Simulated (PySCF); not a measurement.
These compounds are isomers of formula C$_{6}$H$_{9}$OP.

A. `C=C/C=P/CC(C)=O`
B. SMILES C=CP(=O)(C=C)C=C
C. SMILES C1C([P@@H](C#C)=O)CC1
D. `CC1=C[PH](=O)C=C1C`

Spectrum 1. ¹³C{¹H} NMR (computed): δ 160.3 (C), 132.4 (CH), 20.1 (CH3).

Spectrum 2. ¹³C{¹H} NMR (computed): δ 97.2 (CH), 83.7 (C), 36.2 (CH), 21.9 (CH2), 19.5 (CH2), 19.3 (CH2).

Spectrum 3. ¹³C{¹H} NMR (computed): δ 140.7 (CH), 140.0 (CH2).

Spectrum 4. ¹³C{¹H} NMR (computed): δ 209.9 (CH), 205.5 (C), 146.2 (CH), 130.4 (CH2), 48.1 (CH2), 35.0 (CH3).

Computed data (PySCF 2.14): PBE0/pcSseg-1 with gauge-including orbitals, structure optimised with GFN2-xTB. Non-relativistic, in vacuum, single conformer, fast rotation and ring inversion assumed for equivalent nuclei.

Chemical shifts δ = σref − σ; TMS for ¹³C, all at this level. Splittings of carbon signals by F and P are missing where no couplings were computed. Shifts are as computed. Against solution values, carbons near 30 ppm lie about +3 ppm off and those near 130 ppm about +5 ppm. Of 1211 compounds with measured shifts, 218 miss one by over three times the rms of a fit or turn the order of signals round; such compounds aren't used in these exercises.

Which spectrum belongs to which compound?

Results:

1–D, 2–C, 3–B, 4–A.

- Spectrum 1 (D): 3 ¹³C signals; δC 160.3 is a fully substituted alkene carbon; δC 132.4 is an alkene CH.
- Spectrum 2 (C): 6 ¹³C signals; δC 97.2 is a terminal alkyne carbon; δC 83.7 is an alkyne carbon.
- Spectrum 3 (B): 2 ¹³C signals; δC 140.7 is an alkene CH; δC 140.0 is a terminal =CH2 carbon.
- Spectrum 4 (A): 6 ¹³C signals; δC 205.5 is a ketone carbonyl carbon; δC 146.2 is an alkene CH.

Time and hardware: 4 timed runs behind this (PBE0/pcSseg-1 NMR shielding; inputs of 17 atoms) took 22 to 79 s of wall time each, on one thread of Arm Neoverse V2 (where recorded). Some hosts were shared, so the times are rough.
